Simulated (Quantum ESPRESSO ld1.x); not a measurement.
All-electron atom: Ni8+ in [Ar] 3d2. Method: Dirac Kohn-Sham, relativistic LDA (MacDonald-Vosko exchange, VWN5 correlation), spin-unpolarised, spherical densities, point nucleus; open shells fill j = l - 1/2 first; computed with ld1.x of Quantum ESPRESSO 7.5.

Radial electron density D(r) = 4 pi r^2 rho(r):

```
   r/bohr * D(r) (the largest magnitude, 38.5, reaches the edge; | marks zero)
 0.003188 |  *
 0.003566 |  *
 0.003989 |   *
 0.004498 |    *
 0.005031 |     *
 0.005627 |      *
 0.006294 |       *
 0.007096 |         *
 0.007937 |           *
 0.008878 |             *
  0.01001 |               *
   0.0112 |                  *
  0.01252 |                     *
  0.01412 |                        *
  0.01579 |                            *
  0.01766 |                               *
  0.01992 |                                   *
  0.02228 |                                       *
  0.02492 |                                          *
  0.02809 |                                             *
  0.03142 |                                              *
  0.03515 |                                                *
  0.03963 |                                                *
  0.04433 |                                               *
  0.04958 |                                             *
   0.0559 |                                           *
  0.06252 |                                         *
  0.06993 |                                       *
  0.07822 |                                      *
  0.08819 |                                      *
  0.09865 |                                        *
   0.1103 |                                           *
   0.1244 |                                               *
   0.1391 |                                                   *
   0.1556 |                                                     *
   0.1755 |                                                      *
   0.1963 |                                                    *
   0.2195 |                                               *
   0.2475 |                                        *
   0.2769 |                                *
   0.3097 |                          *
   0.3492 |                     *
   0.3905 |                   *
   0.4368 |                    *
   0.4925 |                     *
   0.5509 |                       *
   0.6162 |                       *
   0.6947 |                      *
   0.7771 |                  *
   0.8692 |              *
   0.9722 |         *
    1.096 |     *
    1.226 |  *
    1.371 | *
    1.546 |*
    1.729 *
    1.934 *
    2.181 *
     2.44 *
```

D(r) has 3 maxima, at r = 0.0381, 0.169, 0.592 bohr, and minima at 0.0814, 0.400 bohr, inside which lie 2.11, 10.60 electrons.

The run behind this took 1.3 s of wall time on one thread (processor not recorded).
